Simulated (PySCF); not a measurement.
Gas-phase reaction: GaHCl₂ + 2 NH₃ ⇌ GaH₃.NH₃ + 2 Cl + NH

Method: PySCF energies plus ideal-gas RRHO corrections (1 bar). † marks an energy on the PBE0/def2-TZVP geometry and frequencies. MP2 and CCSD(T) freeze the core. Open shells (unrestricted): Cl (multiplicity 2, electronic degeneracy 6), NH (multiplicity 3); the rest are closed-shell singlets. Spin-orbit splitting is ignored; it lowers the true energy and changes the entropy of Cl. B3LYP is the form with VWN-RPA correlation. Ga: all electrons, no relativistic terms. Adducts (GaH₃.NH₃) have no counterpoise correction, and HF, PBE, BLYP, B3LYP and PBE0 lack dispersion. GaHCl₂, GaH₃.NH₃: computed as isolated molecules; such fragments, hydroxides, amides, oligomers or adducts are transient or little studied in the gas. MP2 isn't extrapolated to the basis-set limit; its ΔH°(298 K) is 906.6 kJ in def2-SVP and 990.5 kJ in def2-TZVPP. CCSD(T) isn't extrapolated to the basis-set limit; its ΔH°(298 K) is 856.2 kJ in def2-SVP and 923.1 kJ in def2-TZVPP. The harmonic model lacks anharmonicity and excited electronic states, which grow with temperature; levels with a mode under 35 cm⁻¹ are left out. Soft modes under 120 cm⁻¹ make the harmonic entropy rough for GaH₃.NH₃.

```json
[
 {"level": "B3LYP/def2-TZVP†", "ΔE electronic, kJ": "958", "ΔH°(298 K), kJ": "929", "ΔS°(298 K), J/K": "116", "ΔG°(2500 K), kJ": "571"},
 {"level": "CCSD(T)/def2-SVP†", "ΔE electronic, kJ": "885", "ΔH°(298 K), kJ": "856", "ΔS°(298 K), J/K": "116", "ΔG°(2500 K), kJ": "498"},
 {"level": "CCSD(T)/def2-TZVPP†", "ΔE electronic, kJ": "952", "ΔH°(298 K), kJ": "923", "ΔS°(298 K), J/K": "116", "ΔG°(2500 K), kJ": "565"},
 {"level": "HF/def2-TZVP†", "ΔE electronic, kJ": "688", "ΔH°(298 K), kJ": "659", "ΔS°(298 K), J/K": "116", "ΔG°(2500 K), kJ": "300"},
 {"level": "M06-2X/def2-TZVP†", "ΔE electronic, kJ": "1006", "ΔH°(298 K), kJ": "977", "ΔS°(298 K), J/K": "116", "ΔG°(2500 K), kJ": "619"},
 {"level": "MP2/def2-SVP†", "ΔE electronic, kJ": "935", "ΔH°(298 K), kJ": "907", "ΔS°(298 K), J/K": "116", "ΔG°(2500 K), kJ": "548"},
 {"level": "MP2/def2-TZVPP†", "ΔE electronic, kJ": "1019", "ΔH°(298 K), kJ": "991", "ΔS°(298 K), J/K": "116", "ΔG°(2500 K), kJ": "632"},
 {"level": "PBE0/def2-QZVP†", "ΔE electronic, kJ": "991", "ΔH°(298 K), kJ": "962", "ΔS°(298 K), J/K": "116", "ΔG°(2500 K), kJ": "604"},
 {"level": "PBE0/def2-SVP†", "ΔE electronic, kJ": "956", "ΔH°(298 K), kJ": "927", "ΔS°(298 K), J/K": "116", "ΔG°(2500 K), kJ": "568"},
 {"level": "ωB97M-V/def2-TZVP†", "ΔE electronic, kJ": "991", "ΔH°(298 K), kJ": "962", "ΔS°(298 K), J/K": "116", "ΔG°(2500 K), kJ": "603"}
]
```
ΔH° is lowest at HF/def2-TZVP† and highest at MP2/def2-TZVPP†. No reference value is set beside these.
